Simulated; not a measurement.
Calculated with an electronic-structure code (gas phase, PBE0-D4/def2-TZVP geometries, no zero-point term in ΔE). CCSD(T)/CBS is the MP2 limit (def2-TZVPP, def2-QZVPP) plus CCSD(T) − MP2 in def2-TZVPP, frozen cores. This one scheme is used for every species. Functionals use def2-TZVPP. HSE06 is defined as in plane-wave codes. Each species was taken in one conformer, which may not be the lowest.

`C[CH](C)[AlH][OH]` + NH₃ → `[NH2][AlH][OH]` + `CCC`  (ligand exchange at the Al–C bond)

```csv
level,ΔE (kcal/mol),difference from CCSD(T)/CBS
PBE-D4,-25.5,2.3
B97M-V,-28.4,-0.6
CAM-B3LYP-D4,-29.1,-1.3
BLYP,-29.0,-1.2
r2SCAN,-28.5,-0.7
r2SCAN0,-28.9,-1.1
HSE06,-27.4,0.4
MP2/def2-TZVPP,-28.1,-0.3
MP2/def2-QZVPP,-28.2,-0.4
CCSD/CBS(def2),-28.6,-0.8
CCSD(T)/CBS,-27.8,0
```

Largest T1 diagnostic among the species: 0.011.

From PBE to PBE0 (25 % exact exchange), in def2-TZVPP and without D4, ΔE moves by −0.9 kcal/mol. The D4 term adds +1.6 kcal/mol with B3LYP and +0.9 kcal/mol with PBE0; it sums over pairs of atoms, weighted by their polarisabilities, and B3LYP, whose exchange is more repulsive, gets the larger term.

B3LYP here is the variant with VWN-RPA as its local correlation; programs differ in this.

CCSD(T)/CBS has its own doubt, a few kJ/mol and more with outer-core shells, so smaller differences from it don't rank the levels.

Wall times of runs on species here (4 to 14 atoms): PBE0-D4/def2-TZVPP single point (4 runs), 0.46 to 3 s each; PBE0-D4/def2-TZVP vibrational analysis (4 runs), 7.5 s to 3.1 min each. They ran on 2 to 4 threads of AMD EPYC 7B13 or AMD EPYC 7R13 (where recorded). Some hosts were shared with other jobs. The program was a development build.
